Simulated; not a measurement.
Geometry optimisation, RKS PBE/STO-3G.

Input:

```yaml
crystal:
  periodic: [false, false, false]
  atoms:
    - { symbol: C, position_ang: [0.4011, -2.587, -0.7044] }
    - { symbol: B, position_ang: [0.3903, -1.2074, 0.138] }
    - { symbol: B, position_ang: [-0.0303, 0.2687, -0.5575] }
    - { symbol: S, position_ang: [-0.4185, 0.3567, -2.3642] }
    - { symbol: C, position_ang: [0.0536, 1.6115, 0.2956] }
    - { symbol: C, position_ang: [-0.9406, 1.6026, 1.4731] }
    - { symbol: Cl, position_ang: [1.7318, 1.8909, 0.9294] }
    - { symbol: H, position_ang: [1.0936, -2.4431, -1.578] }
    - { symbol: H, position_ang: [0.6552, -3.3827, -0.0366] }
    - { symbol: H, position_ang: [-0.6738, -2.7088, -1.0732] }
    - { symbol: H, position_ang: [0.7055, -1.2497, 1.2959] }
    - { symbol: H, position_ang: [0.8615, 0.5381, -2.7491] }
    - { symbol: H, position_ang: [-0.2583, 2.4958, -0.3673] }
    - { symbol: H, position_ang: [-0.9403, 2.5684, 2.0322] }
    - { symbol: H, position_ang: [-0.687, 0.7618, 2.1956] }
    - { symbol: H, position_ang: [-1.9667, 1.4614, 1.1148] }
basis:
  gaussian: { orbitals: STO-3G }
hamiltonian:
  xc: pbe
relax:
  f_tol: 0.02
  max_steps: 40
scf:
  lower_state_search: "off"
```

Launched with:

```bash
$ dft run input.yaml --threads 1 --pin off --max-ram 2048MiB --backend cpu --events-out ev --progress --plain --runs-dir out
```

Task: Where does it end, and by what steps?

Result: The forces met the threshold. Limits of this set-up: minimal basis. After 37 steps the energy has fallen by 2.101 eV; H8 moved furthest, 2.16 Å.

```
step  energy less start (eV)  largest force component (eV/Å)  accepted
   0                  0.0000                           2.768       yes
   2                 -0.7422                           1.894       yes
   4                 -1.3486                           1.622       yes
   6                 -1.8025                           1.376       yes
   8                 -1.9302                           0.247       yes
  10                 -1.9471                           0.131       yes
  12                 -1.9668                           0.192       yes
  14                 -2.0038                           0.337       yes
  16                 -2.0206                           0.284       yes
  18                 -2.0466                           0.122       yes
  20                 -2.0655                           0.327       yes
  22                 -2.0877                           0.098       yes
  24                 -2.0947                           0.084       yes
  26                 -2.0964                           0.095       yes
  28                 -2.0982                           0.053       yes
  30                 -2.0997                           0.047       yes
  32                 -2.1004                           0.067       yes
  34                 -2.1009                           0.047       yes
  36                 -2.1012                           0.022       yes
  37                 -2.1013                           0.018       yes
```

```xyz
16
Properties=species:S:1:pos:R:3
C -0.154 -2.389 -0.207
B 0.853 -1.185 -0.024
B 0.685 0.303 -0.730
S 1.267 0.580 -2.367
C -0.005 1.503 0.089
C -1.100 1.124 1.126
Cl 1.459 2.272 1.003
H -0.964 -2.233 -0.941
H 0.395 -3.313 -0.478
H -0.622 -2.607 0.777
H 1.768 -1.397 0.704
H 0.904 1.904 -2.473
H -0.377 2.336 -0.554
H -1.447 2.015 1.682
H -0.721 0.378 1.848
H -1.966 0.685 0.589
```

Whether the end is a true minimum wasn't checked by a vibrational analysis.

Time of the run: 4 min on 1 CPU thread of a shared host.
